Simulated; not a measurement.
Coupled-cluster diagnostics for Cu(SMe2)(CN) (C3H6CuNS).

Geometry of the singlet (r2SCAN-D4/def2-SVP):

```xyz
12

C     1.4638   -0.9459    0.3014
C     0.3185    0.8547   -1.5156
C    -2.8681    0.1658    1.9730
Cu   -1.5880   -0.2734    0.7303
N    -3.6723    0.4602    2.7711
S    -0.0226   -0.7529   -0.7320
H     1.5842   -0.0903    0.9801
H     2.3453   -1.0556   -0.3469
H     1.3257   -1.8641    0.8881
H     0.4882    1.6326   -0.7585
H     1.1916    0.7584   -2.1772
H    -0.5664    1.1105   -2.1139
```

Correlated methods freeze 18 core orbitals. No other spin state of charge 0 was run. Another isomer (singlet) lies 0.34 eV lower at PBE0-D4/def2-TZVP; other spin states weren't run for this one.

Question: Estimate the CCSD(T) correlation energy, the shares of MP2 and (T), T1 and the reference's ⟨S²⟩ for: charge 0, singlet, own geometry in def2-SVP; and the rough time on 4 threads of Arm Neoverse V1 on a shared host.

Answer: 
```tsv
state	basis	correlation (eV)	MP2 share (%)	(T) share (%)	T1	⟨S²⟩ (pure)	wall time	remarks
charge 0, singlet, own geometry	def2-SVP	-29.562	95.6	4.0	0.019	0.00 (0.00)	23 s	test for broken spin undecided
```
Customary marks for T1 are 0.02 (closed shells), 0.045 (open shells) and about 0.05 (3d metals). T1 stays under 0.02 throughout.
